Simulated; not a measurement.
Neutral moscovium inside a hard spherical wall (all orbitals vanish at R), configuration held at [Rn] 5f14 6d10 7s2 7p3 and not refilled when levels cross. Calculated with a radial shooting solver on a logarithmic mesh with Libxc functionals: scalar-relativistic Kohn-Sham, PBE, spin-polarised, spherical densities, point nucleus; open shells are filled with parallel spins first (spin-orbit coupling, left out, can overturn this in heavy ions). Eigenvalues in eV for spin up, with the zero of energy where the potential of the charges vanishes at infinity; a dash marks a level that is unbound or too diffuse for the functional's potential to be trusted. A positive occupied level is held by the wall or, in an anion where self-interaction has pushed it up, behind a barrier. The pressure on the wall is -dE/dV.

\begin{tabular}{lrrrrrrrrr}
R (bohr) & E (hartree) & kinetic (hartree) & e(6p) & e(6d) & e(7s) & e(7p) & e(7d, empty) & e(6f, empty) & pressure (GPa) \\ \hline
free & -50657.7528 & 70741.305 & -85.502 & -21.568 & -19.172 & -4.770 & - & - & 0 \\
20 & -50657.7528 & 70741.307 & -85.502 & -21.568 & -19.172 & -4.770 & - & - & < 0.0001 \\
15 & -50657.7528 & 70741.307 & -85.502 & -21.568 & -19.172 & -4.770 & 0.693 & 2.126 & < 0.0001 \\
12 & -50657.7527 & 70741.307 & -85.494 & -21.561 & -19.165 & -4.765 & 1.031 & 3.049 & 0.00128 \\
7 & -50657.7328 & 70741.440 & -84.776 & -20.865 & -18.546 & -4.147 & 4.125 & 7.855 & 1.06 \\
6 & -50657.6913 & 70741.659 & -83.929 & -20.059 & -17.849 & -3.295 & 6.590 & 10.320 & 4.54 \\
5 & -50657.5540 & 70742.339 & -82.152 & -18.403 & -16.419 & -1.172 & 11.742 & 14.418 & 22.7 \\
4 & -50657.0162 & 70744.951 & -77.921 & -14.569 & -12.811 & 4.947 & 24.295 & 22.380 & 153 \\
3 & -50654.1223 & 70758.302 & -65.178 & -2.712 & 0.888 & 27.949 & 63.038 & 42.988 & 1690 \\
2.5 & -50648.2450 & 70783.379 & -49.453 & 13.735 & 23.593 & 63.964 & 114.94 & 68.927 & 7330 \\
2 & -50628.7289 & 70859.853 & -15.867 & 54.290 & 88.284 & 158.23 & 235.57 & 128.96 & 41100 \\
\end{tabular}

Run times: 11 timed runs behind this needed 0.38 to 0.44 s of wall time each (median 0.41 s), on one thread (processor not recorded).
